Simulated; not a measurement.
Results of a calculation; reference values are marked as such.
Species: Ga6+. Configuration: [Ne] 3s2 3p5 3d8 (not the ground configuration).

Code: a radial shooting solver on a logarithmic mesh with Libxc functionals. Model: Dirac Kohn-Sham, Wu-Cohen GGA, spin-unpolarised, spherical densities, point nucleus; open shells are shared between the two j in proportion to 2j + 1.

Energy parts (eV):
total: -52479.146
kinetic: 53531.668
electron-nucleus: -123730.927
Hartree: 19658.702
exchange-correlation: -1938.590

Orbitals (lengths in bohr, moments of r in powers of bohr; <r^-3> diverges for s and p1/2):
orbital     occ.  eigenvalue (eV)      <r>  <1/r>  <r^-3>       <r^4>
1s1/2          2        -10349.80  0.04861  31.29       -  0.00002601
2s1/2          2        -1383.611   0.2175  6.886       -    0.005422
2p1/2          2        -1239.737   0.1882  6.849       -    0.003828
2p3/2          4        -1212.025   0.1917  6.673   862.2    0.004070
3s1/2          2        -261.5473   0.6345  2.253       -      0.3368
3p1/2    1.66667        -214.3157   0.6442  2.142       -      0.3924
3p3/2    3.33333        -210.3751   0.6532  2.102   123.7      0.4138
3d3/2        3.2        -130.0029   0.6756  1.861   14.96      0.6303
3d5/2        4.8        -129.4124   0.6786  1.852   14.60      0.6407

The highest occupied level is 3d5/2 at -129.41 eV. Summed over all electrons, <r^2> = 8.264 bohr^2, which gives a Langevin (diamagnetic) susceptibility term of -6.54 x 10^-6 cm^3/mol.

The calculation behind this took 0.12 s of wall time on one thread (processor not recorded).
